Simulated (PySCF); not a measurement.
Geometry:
```csv
atom,x (Å),y (Å),z (Å)
Ga1,-0.557,0.213,-1.061
Te2,-0.609,0.043,1.804
C3,1.163,1.200,2.156
C4,0.392,-1.852,1.879
H5,1.925,0.900,1.426
H6,1.512,1.048,3.184
H7,0.898,2.254,2.001
H8,1.222,-1.839,1.161
H9,0.755,-2.046,2.896
H10,-0.338,-2.618,1.584
C11,1.418,0.150,-1.350
H12,1.611,0.023,-2.429
H13,1.909,-0.697,-0.844
H14,1.924,1.079,-1.042
C15,-1.470,1.968,-1.294
H16,-1.534,2.213,-2.367
H17,-0.922,2.792,-0.808
H18,-2.498,1.957,-0.900
C19,-1.585,-1.458,-1.417
H20,-2.585,-1.444,-0.954
H21,-1.057,-2.362,-1.076
H22,-1.738,-1.567,-2.504
```

Geometry: PBE0-D3(BJ)/def2-SVP; GIAO shifts from PySCF, gas phase, scalar relativity only through the core potential, averaged over equivalent atoms.

At B3LYP/pcSseg-1 (pcSseg-2 on Ga, def2-TZVP on Te) (273 basis functions, 70 s wall time on 1 thread of an Arm Neoverse V1, shared host):
| atoms | δ (ppm) |
| --- | --- |
| Ga1 | 533.0 |
| C3/C4 | 6.4 |
| C11/C15/C19 | -7.1 |
| H5/H6/H7/H8/H9/H10 | 1.53 |
| H12/H13/H14/H16/H17/H18/H20/H21/H22 | -0.29 |

Shifts are taken against calculated references (same method and geometry level): ⁷¹Ga (1798.95 ppm) against [Ga(H2O)6]3+; ¹³C (179.24 ppm) and ¹H (31.38 ppm) vs TMS.

**Question.** What do these become at PBE0/pcSseg-1 (pcSseg-2 on Ga, def2-TZVP on Te)?

**Answer.** 
```csv
atoms,"δ at PBE0/pcSseg-1 (pcSseg-2 on Ga, def2-TZVP on Te)",change
Ga1,512.1,-20.9
C3/C4,5.7,-0.7
C11/C15/C19,-7.7,-0.6
H5/H6/H7/H8/H9/H10,1.52,-0.01
H12/H13/H14/H16/H17/H18/H20/H21/H22,-0.31,-0.02
```

Shifts are taken against calculated references (same method and geometry level): ⁷¹Ga (1817.03 ppm) against [Ga(H2O)6]3+; ¹³C (184.41 ppm) and ¹H (31.27 ppm) vs TMS.

The largest change is at Ga1 (Ga bonded to 3 C, Te). Cost: 273 basis functions, 89 s wall time on 1 thread of an Arm Neoverse V1, shared host.

Te is described by an effective core potential, so it has no shielding of its own here; spin–orbit effects on the atoms bonded to it, which can be large, are absent, and the values of these neighbours are rough. Relativistic effects, spin–orbit coupling among them, are left out; they matter for Ga and for the light atoms bonded to it.
